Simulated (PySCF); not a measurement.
**Trend along the sixth-period p block: MGa molecules**

PBE0 with double-zeta basis sets in PySCF, for the lowest determinant that a PBE0 search found; no spin–orbit coupling. De refers to high-spin ground-configuration atoms. A positive dipole means M(−)Ga(+).

```
 M     basis  state (unpaired electrons)  Re (Å)  ωe (cm⁻¹)  De (eV)  μ (D)
Tl  def2-SVP          triplet (σ ↑, π ↑)   2.916        125     1.31  -0.81
Pb  def2-SVP         quartet (σ ↑, π ↑↑)   2.722        166     2.05   0.49
Bi  def2-SVP              triplet (π ↑↑)   2.840        161     1.68   0.92
At  def2-SVP      singlet (closed shell)   2.678        197     3.55   2.27
```

The shortest bond is that of GaAt (2.678 Å), the longest that of TlGa (2.916 Å). GaAt is bound most strongly (3.55 eV) and TlGa least (1.31 eV).

The state changes along the series, so neighbouring rows are not always alike in their bonding.

These are scalar-relativistic numbers at best; spin–orbit coupling would shift them, the dissociation energy most. States were picked by a PBE0 search and need not be the measured ground states.
